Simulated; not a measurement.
The gradient vanishes at this geometry of C3H4O (point group Cs).

```xyz
8

C     -0.8751    -0.1350     0.1746
C      0.2852     0.7864    -0.0678
C      1.0235    -0.3160    -0.1973
O      0.0448    -1.2599     0.0097
H     -1.6554    -0.1712    -0.5879
H     -1.3072    -0.1453     1.1771
H      0.4379     1.8501    -0.1136
H      2.0464    -0.6091    -0.3948
```
Charge 0, spin multiplicity 1.

Q: Minimum or saddle, according to PBE0-D3(BJ)/def2-TZVP, restricted?

A: Minimum. Modes (cm⁻¹): 436, 693, 900, 924, 942, 956, 1008, 1066, 1126, 1192, 1244, 1331 (the lowest ones). The finite-difference Hessian keeps the D3 coordination weights fixed. Another start of this set ends 1.22 eV lower at this level (CC=C=O; Cs).
